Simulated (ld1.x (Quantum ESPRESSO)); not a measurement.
Transferability test, TM potential for curium (Cm)

```
Element                 : Cm (Z = 96)
Generator               : ld1.x (Quantum ESPRESSO) 7.5
Type                    : norm-conserving Troullier–Martins (Kleinman–Bylander form)
Functional              : Wu–Cohen
Relativity              : scalar-relativistic
Frozen core             : [Xe] 4f14 5d10
Valence charge          : 18
Reference configuration : 5f7 6s2 6p6 6d1 7s1 7p0 (charge +1)
Partial waves           : 6p (bound): rc 2.75 bohr; 6d (bound): rc 3.45 bohr; 5f (bound): rc 1.20 bohr; 6s (bound): rc 1.55 bohr
Local potential         : the s channel
Core correction         : none
```

Occupied shells without a wave of their own: 7s. They enter only through the test configuration that unscreens the potential.

Energies are relative to the spin-unpolarised reference configuration 5f7 6s2 6p6 6d1 7s1 7p0; without spin polarisation the order of configurations can differ from experiment.

| valence configuration | charge | ΔE all-electron (eV) | error AE − PS (meV) |
| --- | --- | --- | --- |
| 5f7 6s2 6p6 6d1 7s0 7p0 | +2 | 12.757 | -192 |
| 5f7 6s2 6p6 6d0 7s0 7p0 | +3 | 31.464 | -266 |
| 5f7 6s2 6p6 6d1 7s0 7p2 | 0 | 0.266 | +4.4 |
| 5f7 6s2 6p6 6d1.5 7s1.5 7p0 | 0 | -5.894 | +57 |
| 5f7 6s1 6p6 6d1 7s2 7p0 | +1 | 54.208 | +176 |
| 5f7 6s2 6p6 6d0 7s2 7p1 | 0 | -5.755 | +206 |

Problem. What are ΔE and the potential's error for 5f7 6s2 6p6 6d1 7s2 7p0?

Solution. ΔE = -7.175 eV all-electron; the error (AE − PS) is +117 meV.

Levels in the configuration 5f7 6s2 6p6 6d1 7s0 7p2:

| level | all-electron (eV) | pseudo (eV) |
| --- | --- | --- |
| 5f | -9.816 | -9.707 |
| 6s | -59.164 | -59.063 |
| 6p | -29.002 | -28.900 |
| 6d | -4.273 | -4.207 |
| 7p | -2.387 | -2.419 |

The 7s level has no wave, so the channel is fitted at the deeper level alone: the likely source of the large errors.

Timing: the calculation behind this needed 2.9 s on one thread (processor not recorded).
